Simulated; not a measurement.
Reactions of CH₇BGeO (`BO[CH2][GeH3]`).

Gas-phase electronic energies from the program, PBE0-D4/def2-TZVP geometries. CCSD(T)/CBS adds triple-zeta CCSD(T) − MP2 to the extrapolated MP2 energy (def2 sets, frozen cores). This one scheme is used for every species. DFT in def2-TZVPP. For Ga, Ge, Se outer-core shells are correlated without core-valence functions, which leaves a few kJ/mol of doubt a bond. Scalar relativity is left out up to krypton. One conformer a species, not always the lowest.

```tsv
reaction	B2PLYP (kJ/mol)	r2SCAN-D4 (kJ/mol)
`BO[CH2][GeH3]` + `O=C[SeH]` → `O=C[Se][GeH3]` + `BOC`	-95	-95
`BO[CH2][GeH3]` + `[OH][GaH2]` → `B[O][GaH2]` + `O[CH2][GeH3]`	15	17
`BO[CH2][GeH3]` + `C=C(O)[SiH3]` → `BOC(=C)[SiH3]` + `O[CH2][GeH3]`	11	13
`BO[CH2][GeH3]` + `CC(=O)O` → `BOC(C)=O` + `O[CH2][GeH3]`	45	47
`BO[CH2][GeH3]` + `FBS` → `FB(S)[CH2][GeH3]` + `BO`	-119	-126
`BO[CH2][GeH3]` + HCl → `[Cl][GeH3]` + `BOC`	-102	-100
```

(1) Give the CCSD(T)/CBS values in the same order. (Best estimate.)

Largest T1 diagnostic: 0.016, for `B[O][GaH2]`.

Results:

(1) The calculation gave: -94, 18, 8, 42, -126, -94 kJ/mol.

Wall-clock times of runs on species here (2 to 12 atoms): PBE0-D4/def2-TZVPP single point (16 runs), 0.2 to 7 s each; PBE0-D4/def2-TZVP vibrational analysis (12 runs), 1.5 s to 2.1 min each. They ran on 2 to 4 threads of various AMD EPYC and Arm Neoverse processors (where recorded). Some hosts were shared, so the times are rough. The program was a development build.
